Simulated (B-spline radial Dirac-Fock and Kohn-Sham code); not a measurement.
**Electron momentum distribution of Pa⁷⁺: Compton profiles**

System: Pa⁷⁺, 1s2 2s2 2p6 3s2 3p6 3d10 4s2 4p6 4d10 4f14 5s2 5p6 5d10 6s2 6p4.

Calculated with a radial B-spline solver, using the impulse approximation on Dirac-Fock orbitals of the configuration average with a finite nucleus. pz is in atomic units of momentum; subshell profiles are per electron, for a selection of subshells; open shells are spread over both j values by their weights.

| pz | J total | J 3p1/2 | J 5p3/2 | J 5d5/2 | J 6p3/2 |
| --- | --- | --- | --- | --- | --- |
| 0 | 8.194 | 0.0346 | 0.176 | 0.150 | 0.371 |
| 0.2 | 8.131 | 0.0346 | 0.176 | 0.150 | 0.371 |
| 0.3 | 8.052 | 0.0346 | 0.176 | 0.150 | 0.369 |
| 0.4 | 7.940 | 0.0346 | 0.175 | 0.150 | 0.364 |
| 0.5 | 7.796 | 0.0346 | 0.175 | 0.150 | 0.355 |
| 0.6 | 7.623 | 0.0346 | 0.175 | 0.150 | 0.340 |
| 0.8 | 7.208 | 0.0346 | 0.173 | 0.149 | 0.294 |
| 1 | 6.746 | 0.0346 | 0.169 | 0.149 | 0.231 |
| 1.2 | 6.295 | 0.0346 | 0.163 | 0.147 | 0.164 |
| 1.4 | 5.895 | 0.0346 | 0.154 | 0.145 | 0.108 |
| 1.6 | 5.558 | 0.0346 | 0.143 | 0.141 | 0.0672 |
| 1.8 | 5.272 | 0.0345 | 0.130 | 0.135 | 0.0435 |
| 2 | 5.018 | 0.0345 | 0.116 | 0.127 | 0.0323 |
| 2.5 | 4.414 | 0.0345 | 0.0797 | 0.102 | 0.0281 |
| 3 | 3.816 | 0.0344 | 0.0489 | 0.0735 | 0.0248 |
| 4 | 2.898 | 0.0340 | 0.0177 | 0.0288 | 0.00923 |
| 5 | 2.403 | 0.0334 | 0.0127 | 0.0101 | 0.00321 |
| 7 | 1.783 | 0.0308 | 0.00976 | 0.00590 | 0.00246 |
| 10 | 1.070 | 0.0241 | 0.00209 | 0.00321 | 0.000549 |
| 15 | 0.5275 | 0.0113 | 0.00119 | 0.000477 | 0.000262 |
| 20 | 0.3021 | 0.00395 | 0.000468 | 0.000396 | 0.000107 |
| 30 | 0.1215 | 0.00127 | 8.65e-05 | 0.000165 | 1.87e-05 |
| 40 | 0.05827 | 0.00117 | 7.49e-05 | 4.24e-05 | 1.63e-05 |
| 60 | 0.01911 | 0.000490 | 2.19e-05 | 3.12e-06 | 4.79e-06 |
| 100 | 0.004483 | 6.40e-05 | 1.55e-06 | < 1e-6 | < 1e-6 |

J(0) = 8.194. The 6s1/2 subshell gives the largest part, 12 %.

Mean momentum ⟨p⟩ by subshell (a.u.): 1s1/2 109, 2s1/2 38.8, 2p1/2 50.3, 2p3/2 40.8, 3s1/2 19.2, 3p1/2 22.9, 3p3/2 20.0, 3d3/2 24.1, 3d5/2 23.2, 4s1/2 10.3, 4p1/2 11.6, 4p3/2 10.4, 4d3/2 11.7, 4d5/2 11.3, 4f5/2 12.3, 4f7/2 12.1, 5s1/2 5.07, 5p1/2 5.45, 5p3/2 4.91, 5d3/2 5.01, 5d5/2 4.85, 6s1/2 2.42, 6p1/2 2.52, 6p3/2 2.30.
